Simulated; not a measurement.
Program: an electronic-structure code. Geometries: PBE0-D4/def2-TZVP. ΔE: electronic, gas phase. CCSD(T)/CBS adds triple-zeta CCSD(T) − MP2 to the extrapolated MP2 energy (def2 sets, frozen cores). This one scheme is used for every species. DFT in def2-TZVPP. One conformer a species, not always the lowest.

`BN([SiH3])CC` + `SBCl` → `CSBCl` + `BN(C)[SiH3]`  (substitution at a C–C bond)

```json
{"level": "BLYP-D4", "ΔE (kcal/mol)": "2.2"}
{"level": "PBE-QIDH", "ΔE (kcal/mol)": "3.0"}
{"level": "LC-ωPBE", "ΔE (kcal/mol)": "2.9"}
{"level": "HF/def2-SVP", "ΔE (kcal/mol)": "5.8"}
```

(1) What does CCSD(T)/CBS give? (Best estimate.)

(2) What do rigid-rotor, harmonic-oscillator terms from PBE0-D4/def2-TZVP frequencies (298.15 K, 1 bar) make of the CCSD(T)/CBS value? (Best estimate.)

Largest T1 diagnostic among the species: 0.013.

Answers

(1) The calculation gave: +3.3 kcal/mol. The listed levels differ from it by -1.1, -0.3, -0.4, 2.5 kcal/mol.

(2) Computed: ΔZPE = +0.5 kcal/mol, ΔH = +4.1 kcal/mol, ΔS = 11 J/(mol·K), ΔG = +3.3 kcal/mol.

Leaving LDA and LC-ωPBE aside and taking each functional with its dispersion term where it has one, the values, not all of them listed here, spread over 1.3 kcal/mol, from PBE-D4 to CAM-B3LYP-D4. LDA lies +1.6 kcal/mol from PBE without D4. The D4 term adds +0.7 kcal/mol with B3LYP and +0.5 kcal/mol with PBE0; it sums over pairs of atoms, weighted by their polarisabilities, and B3LYP, whose exchange is more repulsive, gets the larger term.

B3LYP here is the variant with VWN-RPA as its local correlation; programs differ in this.

CCSD(T)/CBS has its own doubt, a few kJ/mol and more with outer-core shells, so smaller differences from it don't rank the levels.

Wall-clock times of runs on species here (5 to 15 atoms): BLYP-D4/def2-TZVPP single point (4 runs), 1.2 to 4.6 s each; PBE0-D4/def2-TZVPP single point (4 runs), 1.3 to 7 s each; CAM-B3LYP-D4/def2-TZVPP single point (4 runs), 1.4 to 8 s each; B3LYP-D4/def2-TZVPP single point (4 runs), 1.7 to 12 s each; PBE0-D4/def2-TZVP relaxation (4 runs), 7 to 71 s each; CCSD(T)/def2-TZVPP single point (4 runs), 8.5 s to 24 min each. They ran on 2 to 4 threads of Arm Neoverse N1 (where recorded). Some hosts were shared, and the program was a development build.
